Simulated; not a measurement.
Species: HF3Si, SMILES `F[SiH](F)F` (charge 0, multiplicity 1).

Problem. Give a relaxed geometry from r2SCAN-D4/def2-TZVP.

Solution. The end point of this relaxation (the molecule is rigid and has a single conformer).
Z-matrix (Å, degrees):
```
Si
F 1 1.5745
F 1 1.5745 2 108.25
F 1 1.5745 2 108.25 3 -117.12
H 1 1.4606 2 110.67 3 121.44
```
